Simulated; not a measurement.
Reactions of C2H7AlSi (`[CH2]1C[SiH2][AlH]1`).

Isolated molecules relaxed with PBE0-D4/def2-TZVP; ΔE leaves out vibrations. CCSD(T)/CBS is the MP2 limit (def2-TZVPP, def2-QZVPP) plus CCSD(T) − MP2 in def2-TZVPP, frozen cores. This one scheme is used for every species, atoms too. DFT in def2-TZVPP. Open shells (•) are unrestricted, without spin–orbit coupling. Spin–orbit coupling would lower the free atoms: a little for Al, C, Si. Each species was taken in one conformer, which may not be the lowest. Close contacts that the SMILES don't draw, and that count in the energies: Cl···B 2.33 Å in `B[Si](O)([SiH3])Cl`.

| reaction | CCSD(T)/CBS(def2) (kJ/mol) |
| --- | --- |
| `[CH2]1C[SiH2][AlH]1` + `B[Si](O)([SiH3])Cl` → `[Cl][Al]1[CH2]C[SiH2]1` + `B[SiH](O)[SiH3]` | ? |
| `[CH2]1C[SiH2][AlH]1` → `C[CH]1[AlH][SiH2]1` | 74 |
| `[CH2]1C[SiH2][AlH]1` + `OC[NH][AlH2]` → `O[SiH]1C[CH2][AlH]1` + `C[NH][AlH2]` | ? |
| `[CH2]1C[SiH2][AlH]1` → `C=C[SiH2][AlH2]` | 32 |
| `[CH2]1C[SiH2][AlH]1` → Al• + 2 C• + 7 H• + Si• | 3690 |
| `[CH2]1C[SiH2][AlH]1` → `[AlH2][CH]1C[SiH2]1` | 36 |
| `[CH2]1C[SiH2][AlH]1` → `C[SiH]1[CH2][AlH]1` | 22 |
| `[CH2]1C[SiH2][AlH]1` → `[CH2]1[AlH][CH2][SiH2]1` | -87 |
| `[CH2]1C[SiH2][AlH]1` → `[CH3][Al]1[CH2][SiH2]1` | ? |

Task: Fill in the missing values. (Best estimate.)

Result: Computed: `[CH2]1C[SiH2][AlH]1` + `B[Si](O)([SiH3])Cl` → `[Cl][Al]1[CH2]C[SiH2]1` + `B[SiH](O)[SiH3]`: -78.6 kJ/mol; `[CH2]1C[SiH2][AlH]1` + `OC[NH][AlH2]` → `O[SiH]1C[CH2][AlH]1` + `C[NH][AlH2]`: -134.4 kJ/mol; `[CH2]1C[SiH2][AlH]1` → `[CH3][Al]1[CH2][SiH2]1`: +14.5 kJ/mol.

Largest T1 diagnostic: 0.018, for Al•.

Wall-clock times of runs on species here (9 to 12 atoms): PBE0-D4/def2-TZVPP single point (13 runs), 2.3 to 5.5 s each; MP2/def2-QZVPP single point (13 runs), 12 to 44 s each; PBE0-D4/def2-TZVP vibrational analysis (12 runs), 86 s to 3.7 min each; CCSD(T)/def2-TZVPP single point (13 runs), 20 s to 8.8 min each. They ran on 2 to 4 threads of various AMD EPYC, Arm Neoverse and Intel Xeon processors (where recorded). Some hosts were shared with other jobs. The program was a development build.
